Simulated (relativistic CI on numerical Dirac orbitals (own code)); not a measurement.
**Forbidden lines of Ra⁶⁷⁺**

Calculated at this level of theory: Dirac-Coulomb-Breit CI, separate exchange-only KLI orbitals for each configuration, model QED, unscaled Slater integrals (own radial code, finite nucleus).

Configuration list (outside the closed core [Ne]): 3s²3p⁶3d³, 3s²3p⁵3d⁴, 3s3p⁶3d⁴, 3s²3p⁶3d²4s, 3s²3p⁶3d²4p, 3s²3p⁶3d²4d, 3s²3p⁵3d³4s, 3s²3p⁶3d²4f, 3s²3p⁵3d³4p, 3s3p⁶3d³4s, 3s²3p⁶3d4s4p, 3p⁶3d⁴4p, 3s3p⁶3d³4p, 3s²3p⁶3d²5s, 3s²3p⁶3d²5p, 3s²3p⁶3d4p4d, 3s²3p⁶3d²5d, 3s²3p⁶3d²5f, 3s²3p⁶3d²5g, 3s3p⁶3d²4s4p, 3s²3p⁶3d²6s, 3p⁶3d⁵, 3p⁵3d⁶, 3p⁵3d⁵4s, 3s²3p⁶3d4s², 3s²3p⁶4s²4p, 3s²3p⁶4s²4d, 3p⁶3d⁴4s, 3p⁵3d⁴4s², 3s²3p⁶3d4s4d, 3s²3p⁶4s4p4d, 3s²3p⁶4s4d², 3s²3p⁵3d4s²4d, 3s²3p⁶3d4p², 3s²3p⁶4s4p², 3s²3p⁶4p³, 3s²3p⁶4p²4d, 3s²3p⁵3d4s4p², 3s²3p⁶3d4d², 3s²3p⁶4p4d², 3s²3p⁶4d³, 3s²3p⁵3d4s4d², 3s3p⁶3d²4s², 3s3p⁶3d4s²4p, 3s3p⁶3d4s²4d. Double excitations out of closed p, d and f shells are left out; levels of such configurations are missing from the list, as are those of other unlisted configurations, and high levels can miss mixing partners. These lack a partner that the ground configuration has and come out too high: 3s²3p⁵3d³4p.

| λ vac (nm) | Lower | Upper | Type | A (s⁻¹) | gf | Branching (%) |
| --- | --- | --- | --- | --- | --- | --- |
| 0.40239 | 3s²3p⁶3d³ ²D3/2 [1] | 3s²3p⁶3d²4s ⁴P1/2 [265] | E2 | 3.80e+10 | 1.84e-04 | 24.8 |
| 0.40534 | 3s²3p⁶3d³ ⁴F5/2 [2] | 3s²3p⁶3d²4s ⁴F7/2 [270] | E2 | 2.99e+10 | 5.89e-04 | 21.4 |
| 0.40637 | 3s²3p⁶3d³ ⁴P3/2 [3] | 3s²3p⁶3d²4s ⁴F7/2 [270] | E2 | 1.26e+10 | 2.49e-04 | 9.0 |
| 0.40638 | 3s²3p⁶3d³ ²D3/2 [1] | 3s²3p⁶3d²4s ²F5/2 [264] | E2 | 4.86e+10 | 7.22e-04 | 29.2 |
| 0.40665 | 3s²3p⁶3d³ ²D3/2 [1] | 3s²3p⁶3d²4s ⁴F3/2 [263] | E2 | 1.66e+10 | 1.65e-04 | 13.2 |
| 0.40666 | 3s²3p⁶3d³ ²H9/2 [4] | 3s²3p⁶3d²4s ⁴F5/2 [271] | E2 | 2.47e+10 | 3.67e-04 | 15.7 |
| 0.40685 | 3s²3p⁶3d³ ²H9/2 [4] | 3s²3p⁶3d²4s ⁴F7/2 [270] | E2 | 8.01e+09 | 1.59e-04 | 5.7 |
| 0.40703 | 3s²3p⁶3d³ ²G7/2 [5] | 3s²3p⁶3d²4s ⁴F7/2 [270] | E2 | 7.24e+09 | 1.44e-04 | 5.2 |
| 0.41160 | 3s²3p⁶3d³ ²D5/2 [7] | 3s²3p⁶3d²4s ⁴F7/2 [270] | E2 | 2.81e+09 | 5.71e-05 | 2.0 |
| 0.42385 | 3s²3p⁶3d³ ⁴F5/2 [2] | 3s²3p⁶3d²4s ⁴P1/2 [265] | E2 | 1.31e+10 | 7.07e-05 | 8.6 |
| 0.42828 | 3s²3p⁶3d³ ⁴F5/2 [2] | 3s²3p⁶3d²4s ²F5/2 [264] | E2 | 1.13e+10 | 1.87e-04 | 6.8 |
| 0.42848 | 3s²3p⁶3d³ ⁴F7/2 [8] | 3s²3p⁶3d²4s ⁴F5/2 [271] | E2 | 4.46e+10 | 7.37e-04 | 28.4 |
| 0.42857 | 3s²3p⁶3d³ ⁴F5/2 [2] | 3s²3p⁶3d²4s ⁴F3/2 [263] | E2 | 3.07e+10 | 3.39e-04 | 24.4 |
| 0.42868 | 3s²3p⁶3d³ ⁴F7/2 [8] | 3s²3p⁶3d²4s ⁴F7/2 [270] | E2 | 2.12e+10 | 4.68e-04 | 15.2 |
| 0.42935 | 3s²3p⁶3d³ ⁴F9/2 [9] | 3s²3p⁶3d²4s ⁴F5/2 [271] | E2 | 1.13e+10 | 1.87e-04 | 7.2 |
| 0.42943 | 3s²3p⁶3d³ ⁴P3/2 [3] | 3s²3p⁶3d²4s ²F5/2 [264] | E2 | 4.50e+09 | 7.46e-05 | 2.7 |
| 0.42956 | 3s²3p⁶3d³ ⁴F9/2 [9] | 3s²3p⁶3d²4s ⁴F7/2 [270] | E2 | 2.56e+10 | 5.67e-04 | 18.3 |
| 0.42972 | 3s²3p⁶3d³ ⁴P3/2 [3] | 3s²3p⁶3d²4s ⁴F3/2 [263] | E2 | 2.82e+10 | 3.12e-04 | 22.3 |
| 0.42996 | 3s²3p⁶3d³ ²H9/2 [4] | 3s²3p⁶3d²4s ²F5/2 [264] | E2 | 5.59e+10 | 9.30e-04 | 33.6 |
| 0.43017 | 3s²3p⁶3d³ ²G7/2 [5] | 3s²3p⁶3d²4s ²F5/2 [264] | E2 | 3.02e+10 | 5.03e-04 | 18.2 |
| 0.43047 | 3s²3p⁶3d³ ²G7/2 [5] | 3s²3p⁶3d²4s ⁴F3/2 [263] | E2 | 2.22e+10 | 2.46e-04 | 17.6 |
| 0.43050 | 3s²3p⁶3d³ ⁴P3/2 [10] | 3s²3p⁶3d²4s ⁴F5/2 [271] | E2 | 2.91e+10 | 4.84e-04 | 18.5 |
| 0.43070 | 3s²3p⁶3d³ ²D5/2 [7] | 3s²3p⁶3d²4s ⁴P1/2 [265] | E2 | 8.90e+10 | 4.95e-04 | 58.0 |
| 0.43077 | 3s²3p⁶3d³ ⁴P1/2 [6] | 3s²3p⁶3d²4s ⁴F3/2 [263] | E2 | 1.61e+10 | 1.79e-04 | 12.8 |
| 0.43123 | 3s²3p⁶3d³ ²H11/2 [11] | 3s²3p⁶3d²4s ⁴F7/2 [270] | E2 | 1.53e+10 | 3.42e-04 | 11.0 |
| 0.43558 | 3s²3p⁶3d³ ²D5/2 [7] | 3s²3p⁶3d²4s ⁴F3/2 [263] | E2 | 3.00e+09 | 3.41e-05 | 2.4 |
| 0.75089 | 3s3p⁶3d⁴ ⁴P1/2 [146] | 3p⁶3d⁵ ²D5/2 [266] | E2 | 4.20e+09 | 2.13e-04 | n/a |
| 1.5692 | 3s²3p⁵3d⁴ ⁴I°15/2 [88] | 3s²3p⁵3d⁴ ²I°13/2 [184] | M1 | 2.45e+09 | 1.26e-03 | 29.8 |
| 1.5699 | 3s²3p⁵3d⁴ ⁴G°11/2 [128] | 3s²3p⁵3d⁴ ²G°9/2 [224] | M1 | 2.59e+09 | 9.57e-04 | 6.1 |
| 1.6017 | 3s²3p⁵3d⁴ ²I°13/2 [95] | 3s²3p⁵3d⁴ ²I°13/2 [184] | M1 | 1.30e+09 | 7.00e-04 | 15.8 |

Terms are leading LS components. Brackets give the number of a level in order of energy, since labels repeat. The list gives strong lines, with weight on those to low levels, among the lowest 400 of 4747 levels, so that lines to higher ones, which can be the strongest, are missing. Levels whose partners in the same complex of configurations lie outside the list can be far off, and so can their lines. Rates are taken at the computed energies, electric ones in the length gauge.

At this charge energies of transitions that change n are usually good to better than 1 %, and those within a shell (Δn = 0) to a few per cent.

LS names give the leading component of a level, which can be under half, so a name can repeat, a term be missing and a line seem to break the LS rules.

The run behind this took 3.7 s of wall time on one thread of Intel Xeon 6975P-C (Granite Rapids). The host was shared with other jobs.
